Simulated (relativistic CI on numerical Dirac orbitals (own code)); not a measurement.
**Slater and spin-orbit integrals, Ac XLI**

Method of calculation: Dirac-Coulomb-Breit CI, separate exchange-only KLI orbitals for each configuration, model QED (radiative potential, 1s self-energy scaled to tabulated hydrogen-like ionisation energies), unscaled Slater integrals (own radial code, finite nucleus).

Slater integrals F^k, G^k are unscaled and averaged over j, outside the closed core [Ar] 3d10; ζ comes from projecting the Hamiltonian with its Breit term on Σ l·s of the shell.

- 4s²4p⁶4d¹⁰4f³: F^2(4f,4f) = 331090, F^4(4f,4f) = 216820, F^6(4f,4f) = 158900, ζ(4f) = 27273 cm⁻¹; <r>(4f) = 0.3202, <r^2>(4f) = 0.1167 (bohr units).
- 4s²4p⁶4d⁹4f⁴: ζ(4d) = 138480, F^2(4f,4f) = 330570, F^4(4f,4f) = 216460, F^6(4f,4f) = 158630, F^2(4d,4f) = 294420, F^4(4d,4f) = 191310, G^1(4d,4f) = 301320, G^3(4d,4f) = 207980, G^5(4d,4f) = 152860, ζ(4f) = 27068 cm⁻¹; <r>(4d) = 0.3421, <r^2>(4d) = 0.134, <r>(4f) = 0.3206, <r^2>(4f) = 0.117 (bohr units).
- 4s²4p⁶4d¹⁰4f²5s: F^2(4f,4f) = 333600, F^4(4f,4f) = 218560, F^6(4f,4f) = 160210, ζ(4f) = 27755, G^3(4f,5s) = 42662 cm⁻¹; <r>(4f) = 0.3181, <r^2>(4f) = 0.1151, <r>(5s) = 0.576, <r^2>(5s) = 0.3704 (bohr units).

Averages of the first 10 configurations, taken without configuration mixing, which lowers the lowest level and can move excited configurations by several eV; other configurations of the list can lie among them:

| Configuration | Parity | States | Average energy above the lowest level (eV) |
| --- | --- | --- | --- |
| 4s²4p⁶4d¹⁰4f³ | odd | 364 | 29.0 |
| 4s²4p⁶4d⁹4f⁴ | even | 10010 | 343.9 |
| 4s²4p⁶4d¹⁰4f²5s | even | 182 | 364.9 |
| 4s²4p⁵4d¹⁰4f⁴ | odd | 6006 | 691.9 |
| 4s²4p⁶4d¹⁰4f²5p | odd | 546 | 488.7 |
| 4s²4p⁶4d¹⁰4f5s² | odd | 14 | 715.7 |
| 4s4p⁶4d¹⁰4f⁴ | even | 2002 | 993.7 |
| 4s²4p⁶4d¹⁰4f5s5p | even | 168 | 835.7 |
| 4s²4p⁶4d¹⁰4f²5d | even | 910 | 633.3 |
| 4s²4p⁶4d⁹4f³5s | odd | 7280 | 676.3 |

Time and hardware: the calculation behind this took 2.5 s of wall time on one thread (processor not recorded).
